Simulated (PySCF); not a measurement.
## Heavy-atom effects in Mo(CO)6 (SMILES [O+]#[C-]->[Mo](<-[C-]#[O+])(<-[C-]#[O+])(<-[C-]#[O+])(<-[C-]#[O+])<-[C-]#[O+])

Geometry (Å), atoms numbered from 1 in this order:
```xyz
13

Mo    0.002    0.001    0.002
C    -0.014    0.001    1.982
O    -0.033    0.006    3.116
C     0.008    0.010   -1.978
O     0.007    0.023   -3.112
C     1.982    0.003    0.003
O     3.117   -0.003   -0.007
C    -1.977   -0.014   -0.012
O    -3.112   -0.028   -0.024
C    -0.006    1.980    0.007
O    -0.011    3.115    0.013
C     0.014   -1.979    0.003
O     0.025   -3.114    0.008
```

[PySCF integrals, density fitting: GIAO shieldings; PBE0/x2c-SVPall-2c (x2c-SVPall-2c with s functions decontracted on Mo), gas phase, finite nuclei, structure from GFN2-xTB] The geometry comes from tight binding, so the shape of the complex may be an artefact.

Equivalent atoms are averaged.

Isotropic shieldings, scalar-relativistic X2C:
| atoms | σ (ppm) |
| --- | --- |
| Mo1 | 1763 |
| O3/O5/O7/O9/O11/O13 | -30.6 |
| C2/C4/C6/C8/C10/C12 | -2.2 |

(1) Give the shieldings of the two-component calculation and the changes.

(2) How much does spin–orbit coupling lower the total energy, and what happens to the HOMO–LUMO gap?

Results:

(1) 
```tsv
atoms	place against the nearest atom past Zn	spin change	σ, full (ppm)
Mo1	itself	+444	2207
O3/O5/O7/O9/O11/O13	2 bonds away	-0.7	-31.3
C2/C4/C6/C8/C10/C12	bonded	+5.5	3.3
```

Spin change: spin–orbit X2C less spin-free X2C; at a heavy nucleus it also holds the spin-dependent field terms, which shield all compounds of the element alike (a few ppm at F already). At C2/C4/C6/C8/C10/C12 (bonded): shielded by 5.5 ppm, so its chemical shift falls against a spin-free estimate.

(2) With screened-nuclear spin–orbit coupling the energy falls by 6.6 eV, nearly all of it in the cores of the heavy atoms; the gap goes from 5.75 to 5.69 eV.

Of two timed runs behind this (inputs of 13 atoms), the shorter took 2.3 min of wall time and the longer 8.7 min, on one thread of Arm Neoverse V2. The hosts were shared, so the times are rough.
